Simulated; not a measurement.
## Molecular dynamics of CS₂Si

Input:

```yaml
crystal:
  periodic: [false, false, false]
  atoms:
    - { symbol: S, position_ang: [1.764708, -0.495985, 1.578629] }
    - { symbol: C, position_ang: [0.586321, -0.354021, 0.586019] }
    - { symbol: Si, position_ang: [-0.409447, 0.836663, -0.603151] }
    - { symbol: S, position_ang: [-1.941592, 0.013333, -1.561498] }
basis:
  gaussian: { orbitals: def2-SVP }
hamiltonian:
  xc: b3lyp
  dispersion: d4
md:
  timestep: 1.0
  n_steps: 250
  ensemble: nvt_langevin
  temperature: 200.0
  initial_velocities: maxwell_boltzmann
  seed: 900336
  friction: 0.05
scf:
  lower_state_search: "off"
```

Run as:

```bash
$ dft run input.yaml --threads 1 --pin off --max-ram 2048MiB --backend cpu --events-out ev --progress --plain --runs-dir out
```

It starts from a relaxed structure.

Output, in part (one step line in 9, the closing report, with atoms numbered from 0):

```
md step     0: t =     0.00 fs  T =   150.0 K  F+E_penalty+E_count = -30574.81004203 eV  E_kin = 0.077556 eV  (16 SCF iters)
md step     9: t =     9.00 fs  T =    33.6 K  F+E_penalty+E_count = -30574.73600540 eV  E_kin = 0.017352 eV  (18 SCF iters)
md step    18: t =    18.00 fs  T =   156.2 K  F+E_penalty+E_count = -30574.80524382 eV  E_kin = 0.080750 eV  (25 SCF iters)
md step    27: t =    27.00 fs  T =   359.6 K  F+E_penalty+E_count = -30574.77275854 eV  E_kin = 0.185953 eV  (26 SCF iters)
md step    36: t =    36.00 fs  T =   152.6 K  F+E_penalty+E_count = -30574.73393783 eV  E_kin = 0.078920 eV  (19 SCF iters)
md step    45: t =    45.00 fs  T =   233.4 K  F+E_penalty+E_count = -30574.77255230 eV  E_kin = 0.120696 eV  (19 SCF iters)
md step    54: t =    54.00 fs  T =   221.1 K  F+E_penalty+E_count = -30574.76796882 eV  E_kin = 0.114326 eV  (19 SCF iters)
md step    63: t =    63.00 fs  T =   367.4 K  F+E_penalty+E_count = -30574.77378211 eV  E_kin = 0.189950 eV  (27 SCF iters)
md step    72: t =    72.00 fs  T =   178.5 K  F+E_penalty+E_count = -30574.77534172 eV  E_kin = 0.092292 eV  (18 SCF iters)
md step    81: t =    81.00 fs  T =   105.4 K  F+E_penalty+E_count = -30574.77293562 eV  E_kin = 0.054493 eV  (18 SCF iters)
md step    90: t =    90.00 fs  T =   182.7 K  F+E_penalty+E_count = -30574.76107283 eV  E_kin = 0.094487 eV  (18 SCF iters)
md step    99: t =    99.00 fs  T =   202.6 K  F+E_penalty+E_count = -30574.76159133 eV  E_kin = 0.104759 eV  (18 SCF iters)
md step   108: t =   108.00 fs  T =   125.2 K  F+E_penalty+E_count = -30574.75287161 eV  E_kin = 0.064759 eV  (18 SCF iters)
md step   117: t =   117.00 fs  T =    65.5 K  F+E_penalty+E_count = -30574.74510307 eV  E_kin = 0.033878 eV  (18 SCF iters)
md step   126: t =   126.00 fs  T =    96.0 K  F+E_penalty+E_count = -30574.74410414 eV  E_kin = 0.049660 eV  (18 SCF iters)
md step   135: t =   135.00 fs  T =   227.1 K  F+E_penalty+E_count = -30574.75411733 eV  E_kin = 0.117426 eV  (25 SCF iters)
md step   144: t =   144.00 fs  T =   174.8 K  F+E_penalty+E_count = -30574.74997835 eV  E_kin = 0.090388 eV  (18 SCF iters)
md step   153: t =   153.00 fs  T =   194.0 K  F+E_penalty+E_count = -30574.74566522 eV  E_kin = 0.100312 eV  (19 SCF iters)
md step   162: t =   162.00 fs  T =   248.2 K  F+E_penalty+E_count = -30574.73454900 eV  E_kin = 0.128325 eV  (16 SCF iters)
md step   171: t =   171.00 fs  T =   207.2 K  F+E_penalty+E_count = -30574.70325035 eV  E_kin = 0.107116 eV  (17 SCF iters)
md step   180: t =   180.00 fs  T =   327.1 K  F+E_penalty+E_count = -30574.69369701 eV  E_kin = 0.169147 eV  (25 SCF iters)
md step   189: t =   189.00 fs  T =   447.0 K  F+E_penalty+E_count = -30574.71478367 eV  E_kin = 0.231118 eV  (24 SCF iters)
md step   198: t =   198.00 fs  T =   213.5 K  F+E_penalty+E_count = -30574.72196442 eV  E_kin = 0.110399 eV  (17 SCF iters)
md step   207: t =   207.00 fs  T =   324.7 K  F+E_penalty+E_count = -30574.71815420 eV  E_kin = 0.167882 eV  (17 SCF iters)
md step   216: t =   216.00 fs  T =   267.1 K  F+E_penalty+E_count = -30574.77489765 eV  E_kin = 0.138119 eV  (19 SCF iters)
md step   225: t =   225.00 fs  T =   167.9 K  F+E_penalty+E_count = -30574.78460909 eV  E_kin = 0.086801 eV  (16 SCF iters)
md step   234: t =   234.00 fs  T =   229.4 K  F+E_penalty+E_count = -30574.77863571 eV  E_kin = 0.118612 eV  (18 SCF iters)
md step   243: t =   243.00 fs  T =    67.2 K  F+E_penalty+E_count = -30574.78172198 eV  E_kin = 0.034763 eV  (18 SCF iters)
md step   250: t =   250.00 fs  T =    86.5 K  F+E_penalty+E_count = -30574.78128437 eV  E_kin = 0.044698 eV  (17 SCF iters)
Total energy: -30574.78147624 eV, -1123.6024949206 hartree
Atom 0 at     1.384673    -0.504659     1.643465 Å, force    -0.051688    -0.006794    -0.130537 eV/Å
Atom 1 at     0.572173    -0.302197     0.339905 Å, force     0.325045    -0.212208     0.441000 eV/Å
Atom 2 at    -0.348968     0.900195    -0.816804 Å, force     0.072470     0.330662    -0.115843 eV/Å
Atom 3 at    -1.985999     0.050761    -1.538853 Å, force    -0.345827    -0.111660    -0.194620 eV/Å
Dipole moment:     0.614318    -0.019709     0.526465 e Å
```

All steps were run. The mean temperature of the second half is 16 % above the set value. A run of 0.25 ps of so small a system gives no equilibrium averages.

The same pairs are bonded in the first frame and the last. Pairs count as bonded within 1.25 times the sum of covalent radii (0.12 Å more for H–H).

Last frame:

```xyz
4
Properties=species:S:1:pos:R:3
S 1.385 -0.505 1.643
C 0.572 -0.302 0.340
Si -0.349 0.900 -0.817
S -1.986 0.051 -1.539
```

Time of the run: 5.6 min on 1 thread of Arm Neoverse V1, with other jobs on the host, peak memory 0.11 GiB.
